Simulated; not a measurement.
**Which method gave which barrier?**

Saddle point of C₂H₁₁AsSi, closed shell (C₂H₈Si (C[SiH2]C) + AsH₃ → C₂H₉AsSi ([CH3][SiH]([CH3])[AsH2]) + H₂; bonds formed: Si1–As7, H2–H6; bonds broken: Si1–H2, H6–As7), PBE0-D4/def2-TZVP structure:

```
15
angstrom
Si -0.2232 -0.0947 -0.4037
H 0.7839 -0.1395 1.0736
C -1.5940 1.0165 0.2172
C -0.6115 -1.9231 -0.1961
H -0.0749 0.0815 -1.8777
H 1.4871 0.5273 1.4388
As 2.0162 1.3916 0.0229
H -1.4058 2.0582 -0.0472
H -2.5422 0.7154 -0.2371
H -1.7000 0.9514 1.3022
H -0.8628 -2.1652 0.8384
H -1.4501 -2.2029 -0.8413
H 0.2487 -2.5321 -0.4859
H 3.1820 2.2334 -0.5889
H 2.7467 0.0823 -0.2151
```

Program: an electronic-structure code. Basis: def2-TZVPP, with def2-QZVPP for the basis limit. Cores are frozen in the correlated methods. Filled d shells of the heavier atoms are correlated. The def2 sets are not built for correlating such inner shells, so the correlated values are less sure here. Extrapolation: Hartree–Fock as exp(−7.88 √X), correlation as X^−2.97. Four methods, as single points on the PBE0-D4 structures, gave these electronic barriers from the start structure: 179.1, 232.0, 264.2, 361.0 kJ/mol.

Problem. The methods were, in alphabetical order, CCSD(T), HF, PBE0-D4, SPW92. Which gave which? (Judge from chemistry; the calculation decides.)

Solution. Computed: SPW92 179.1; PBE0-D4 232.0; CCSD(T) 264.2; HF 361.0 kJ/mol. For comparison, CCSD(T) at an estimated basis limit (MP2 extrapolated from triple and quadruple zeta, plus CCSD(T) − MP2 in triple zeta) gives 256.3 kJ/mol.

T1 diagnostic: at most 0.011.

Labels in which every atom is bracketed show which atoms are joined, not bond orders.

For scale, one of the runs: CCSD(T)/def2-TZVPP, 306 basis functions, launched by `dft run in.yaml --threads 8 --pin off --events-out ev --progress --plain --max-ram 19148MiB`. The run took 4.6 min on 8 CPU threads of an Intel Xeon (shared host), with 10 GiB of host memory at its peak.
